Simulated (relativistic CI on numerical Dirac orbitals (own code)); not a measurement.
# Level scheme of No33+

Computed by Dirac-Coulomb-Breit CI, separate exchange-only KLI orbitals for each configuration, QED by a radiative potential, unscaled Slater integrals (own radial code, finite nucleus).

CI space (outside the closed core [Kr] 4d10 4f14): 5s2 5p6 5d, 5s2 5p6 5f, 5s2 5p5 5d2, 5s2 5p6 5g, 5s2 5p6 6s, 5s 5p6 5d2, 5s2 5p5 5d 5f, 5s2 5p6 6p, 5s2 5p5 5d 5g, 5s 5p6 5d 5f, 5s2 5p6 6d, 5s2 5p5 5d 6s, 5p6 5d3, 5p5 5d4, 5p5 5d3 5f. Double excitations out of closed p, d and f shells are left out; levels of such configurations are missing from the list, as are those of other unlisted configurations, and high levels can miss mixing partners. These lack a partner that the ground configuration has and come out too high: 5s2 5p5 5d 5g, 5s2 5p5 5d 6s.

The lowest level is 5s2 5p6 5d 2D_3/2, with 100 % of that term; Hund's rules for 5s2 5p6 5d give 2D with J = 3/2, in agreement.

```tsv
No.	Configuration	Term	J	E (cm⁻¹)	%	Lifetime (s)	jj configuration (%)
1	5s2 5p6 5d	2D	3/2	0	100		5d3/2 (100)
2	5s2 5p6 5d	2D	5/2	185001	100	1.47e-05	5d5/2 (100)
3	5s2 5p5 5d2	4D°	3/2	1049848	40	3.51e-10	5p3/2^3 5d3/2^2 (98)
4	5s2 5p5 5d2	4D°	1/2	1056146	83	9.46e-11	5p3/2^3 5d3/2^2 (92)
5	5s2 5p5 5d2	4F°	5/2	1071888	35	1.30e-10	5p3/2^3 5d3/2^2 (96)
6	5s2 5p5 5d2	2G°	7/2	1081373	33	9.92e-09	5p3/2^3 5d3/2^2 (99)
7	5s2 5p5 5d2	2P°	3/2	1127707	30	1.05e-09	5p3/2^3 5d3/2^2 (96)
8	5s2 5p5 5d2	4D°	5/2	1217455	47	3.43e-09	5p3/2^3 5d3/2 5d5/2 (99)
9	5s2 5p5 5d2	4G°	9/2	1236674	70	1.41e-05	5p3/2^3 5d3/2 5d5/2 (100)
10	5s2 5p5 5d2	4F°	7/2	1240369	39	1.13e-10	5p3/2^3 5d3/2 5d5/2 (96)
11	5s2 5p5 5d2	4D°	3/2	1253210	44	6.51e-11	5p3/2^3 5d3/2 5d5/2 (96)
12	5s2 5p5 5d2	4P°	5/2	1255259	37	1.44e-10	5p3/2^3 5d3/2 5d5/2 (98)
13	5s2 5p5 5d2	2H°	11/2	1262431	68	3.68e-03	5p3/2^3 5d3/2 5d5/2 (98)
14	5s2 5p5 5d2	2G°	7/2	1268133	45	1.06e-08	5p3/2^3 5d3/2 5d5/2 (99)
15	5s2 5p5 5d2	2S°	1/2	1279914	33	1.62e-08	5p3/2^3 5d3/2 5d5/2 (99)
16	5s2 5p5 5d2	2F°	7/2	1294732	33	7.84e-10	5p3/2^3 5d3/2 5d5/2 (98)
17	5s2 5p5 5d2	4D°	5/2	1298211	44	1.82e-10	5p3/2^3 5d3/2 5d5/2 (99)
18	5s2 5p5 5d2	4S°	3/2	1305384	34	5.31e-10	5p3/2^3 5d3/2 5d5/2 (98)
19	5s2 5p5 5d2	2G°	9/2	1311349	62	1.42e-04	5p3/2^3 5d3/2 5d5/2 (98)
20	5s2 5p5 5d2	2F°	5/2	1358978	67	2.17e-12	5p3/2^3 5d3/2 5d5/2 (74)
21	5s2 5p5 5d2	2D°	3/2	1391463	42	8.62e-13	5p3/2^3 5d3/2 5d5/2 (95)
22	5s2 5p5 5d2	4G°	11/2	1421392	68	9.01e-06	5p3/2^3 5d5/2^2 (98)
23	5s2 5p5 5d2	2P°	1/2	1430835	75	7.33e-13	5p3/2^3 5d3/2 5d5/2 (84)
24	5s2 5p5 5d2	2D°	5/2	1437245	53	5.12e-09	5p3/2^3 5d5/2^2 (99)
25	5s2 5p5 5d2	2F°	7/2	1442196	46	2.83e-11	5p3/2^3 5d5/2^2 (89)
26	5s2 5p5 5d2	4F°	9/2	1451029	46	6.69e-06	5p3/2^3 5d5/2^2 (98)
27	5s2 5p5 5d2	2P°	1/2	1476186	57	7.99e-12	5p3/2^3 5d5/2^2 (92)
28	5s2 5p5 5d2	2F°	7/2	1510921	41	1.54e-11	5p3/2^3 5d5/2^2 (84)
29	5s2 5p5 5d2	2P°	3/2	1532063	59	6.75e-08	5p3/2^3 5d5/2^2 (99)
30	5s2 5p5 5d2	2P°	3/2	1599565	51	7.93e-13	5p3/2^3 5d5/2^2 (93)
31	5s2 5p5 5d2	2D°	5/2	1600638	45	4.63e-13	5p3/2^3 5d5/2^2 (56)
32	5s2 5p6 5f	2F°	5/2	1637171	56	4.64e-13	5f5/2 (56)
33	5s2 5p6 5f	2F°	7/2	1658131	74	6.78e-13	5f7/2 (74)
34	5s2 5p6 6s	2S	1/2	1910715	100	2.92e-09	6s (100)
35	5s2 5p5 5d2	4G°	5/2	2160492	47	7.27e-13	5p1/2 5p3/2^4 5d3/2^2 (98)
36	5s2 5p6 6p	2P°	1/2	2243571	69	1.90e-11	6p1/2 (69)
37	5s2 5p5 5d2	2P°	1/2	2272395	37	2.06e-13	5p1/2 5p3/2^4 5d3/2^2 (67)
38	5s2 5p5 5d2	2D°	3/2	2294291	58	1.64e-13	5p1/2 5p3/2^4 5d3/2^2 (94)
39	5s2 5p5 5d2	4G°	7/2	2320774	48	1.67e-10	5p1/2 5p3/2^4 5d3/2 5d5/2 (100)
40	5s2 5p5 5d2	2D°	5/2	2326557	27	9.74e-12	5p1/2 5p3/2^4 5d3/2 5d5/2 (99)
41	5s2 5p5 5d2	4D°	3/2	2338025	41	4.66e-12	5p1/2 5p3/2^4 5d3/2 5d5/2 (96)
42	5s2 5p5 5d2	4P°	1/2	2341222	47	1.84e-09	5p1/2 5p3/2^4 5d3/2 5d5/2 (100)
43	5s2 5p5 5d2	2H°	9/2	2353913	51	3.87e-08	5p1/2 5p3/2^4 5d3/2 5d5/2 (99)
44	5s2 5p5 5d2	2D°	5/2	2444146	42	2.27e-13	5p1/2 5p3/2^4 5d3/2 5d5/2 (97)
45	5s2 5p5 5d2	2F°	7/2	2453591	54	2.45e-13	5p1/2 5p3/2^4 5d3/2 5d5/2 (92)
46	5s2 5p5 5d2	2P°	3/2	2461469	47	2.51e-13	5p1/2 5p3/2^4 5d3/2 5d5/2 (98)
47	5s2 5p5 5d2	2F°	7/2	2515119	33	4.39e-12	5p1/2 5p3/2^4 5d5/2^2 (94)
48	5s2 5p5 5d2	2G°	9/2	2533130	42	3.73e-08	5p1/2 5p3/2^4 5d5/2^2 (99)
49	5s2 5p5 5d2	2P°	3/2	2535247	31	5.61e-11	5p1/2 5p3/2^4 5d5/2^2 (99)
50	5s2 5p5 5d 5f	4G	5/2	2543518	88	1.84e-11	5p3/2^3 5d3/2 5f5/2 (98)
51	5s2 5p5 5d2	2F°	5/2	2547232	38	1.49e-09	5p1/2 5p3/2^4 5d5/2^2 (100)
52	5s2 5p5 5d 5f	4G	7/2	2584377	52	1.07e-11	5p3/2^3 5d3/2 5f5/2 (85)
53	5s2 5p5 5d 5f	2I	11/2	2593626	44	1.99e-11	5p3/2^3 5d3/2 5f5/2 (100)
54	5s2 5p5 5d 5f	4F	3/2	2593648	47	1.89e-12	5p3/2^3 5d3/2 5f5/2 (89)
55	5s2 5p5 5d2	2P°	1/2	2597864	77	4.22e-11	5p1/2 5p3/2^4 5d5/2^2 (99)
56	5s2 5p5 5d 5f	4F	5/2	2608145	31	1.92e-12	5p3/2^3 5d3/2 5f5/2 (82)
57	5s2 5p5 5d 5f	4D	1/2	2610964	68	1.23e-12	5p3/2^3 5d3/2 5f5/2 (96)
58	5s2 5p5 5d 5f	4H	9/2	2611154	34	2.43e-11	5p3/2^3 5d3/2 5f5/2 (98)
59	5s2 5p5 5d 5f	4F	3/2	2630536	49	8.74e-13	5p3/2^3 5d3/2 5f5/2 (79)
60	5s2 5p5 5d 5f	2F	7/2	2633210	27	1.30e-12	5p3/2^3 5d3/2 5f5/2 (94)
61	5s2 5p5 5d 5f	4F	5/2	2640577	43	7.53e-13	5p3/2^3 5d3/2 5f5/2 (75)
62	5s2 5p5 5d 5f	2F	7/2	2647034	23	1.44e-12	5p3/2^3 5d3/2 5f7/2 (89)
63	5s2 5p5 5d 5f	4P	1/2	2651734	52	1.77e-12	5p3/2^3 5d3/2 5f5/2 (71)
64	5s2 5p5 5d 5f	4G	9/2	2660377	47	1.45e-12	5p3/2^3 5d3/2 5f7/2 (82)
65	5s2 5p5 5d 5f	2H	11/2	2665654	40	1.56e-12	5p3/2^3 5d3/2 5f7/2 (93)
66	5s2 5p5 5d 5f	4I	13/2	2666064	63	4.35e-12	5p3/2^3 5d3/2 5f7/2 (81)
67	5s2 5p5 5d 5f	2G	7/2	2677745	30	1.20e-12	5p3/2^3 5d3/2 5f7/2 (76)
68	5s2 5p5 5d 5f	2H	9/2	2682107	34	1.97e-12	5p3/2^3 5d3/2 5f7/2 (76)
69	5s2 5p5 5d 5f	2F	5/2	2683565	35	1.27e-12	5p3/2^3 5d3/2 5f7/2 (74)
70	5s2 5p5 5d 5f	2H	9/2	2690299	43	6.68e-13	5p3/2^3 5d3/2 5f5/2 (66)
```

Energies count from the lowest computed level; ° marks odd parity; lifetimes are radiative, by E1, M1, E2, M2, E3 decay to levels of this space only. Filled j subshells are mostly left out of the jj labels.

The mean weight of the leading LS term, summed over parents, in these 70 levels is 50 %, and that of the leading jj configuration (from the same eigenvectors) 91 %, so jj coupling describes them better and the LS labels are nominal.

At this charge energies of transitions that change n are usually good to better than 1 %, and those within a shell (Δn = 0) to a few per cent.

LS names give the leading component of a level, which can be under half, so a name can repeat, a term be missing and a line seem to break the LS rules.

Time and hardware: the run behind this took 3.2 s on one thread of Arm Neoverse N1. The host was shared with other jobs, which can slow a run.
